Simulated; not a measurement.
Problem. Species: the dubnium ion Db2+. Configuration: [Rn] 5f14 6d2 7s1. All-electron calculation, scalar-relativistic Kohn-Sham, exchange-only LDA, spin-unpolarised, spherical densities, finite nucleus; Fermi nuclear charge, rms radius 5.96 fm (estimated from 0.836 A^(1/3) + 0.57 fm). Program: a radial shooting solver on a logarithmic mesh with Libxc functionals. Some entries of the table are withheld. Estimate them.

| orbital | occ. | eigenvalue (hartree) | <r> (bohr) |
|---|---|---|---|
| 1s | 2 | -5936.026 | 0.01106 |
| 2s | 2 | -1172.017 | 0.04638 |
| 2p | 6 | -919.2095 | 0.04521 |
| 3s | 2 | -308.4643 | 0.1203 |
| 3p | 6 | -240.2744 | 0.1279 |
| 3d | 10 | -192.9004 | 0.1173 |
| 4s | 2 | -84.96534 | 0.2574 |
| 4p | 6 | -62.82531 | 0.2837 |
| 4d | 10 | -44.78380 | 0.2929 |
| 4f | 14 | (1) | 0.2806 |
| 5s | 2 | -20.82978 | (2) |
| 5p | 6 | -13.58865 | 0.5893 |
| 5d | 10 | -7.24200 | 0.6747 |
| 6s | 2 | (3) | (4) |
| 6p | 6 | -1.95058 | 1.406 |
| 5f | 14 | -1.45384 | 0.8987 |
| 7s | 1 | -0.73083 | 2.775 |
| 6d | 2 | -0.65015 | (5) |

Solution. 
(1) 4f eigenvalue (hartree): -27.12644
(2) 5s <r> (bohr): 0.5151
(3) 6s eigenvalue (hartree): -3.67946
(4) 6s <r> (bohr): 1.109
(5) 6d <r> (bohr): 2.183

Run time: the run behind this needed 2.2 s on one thread (processor not recorded).
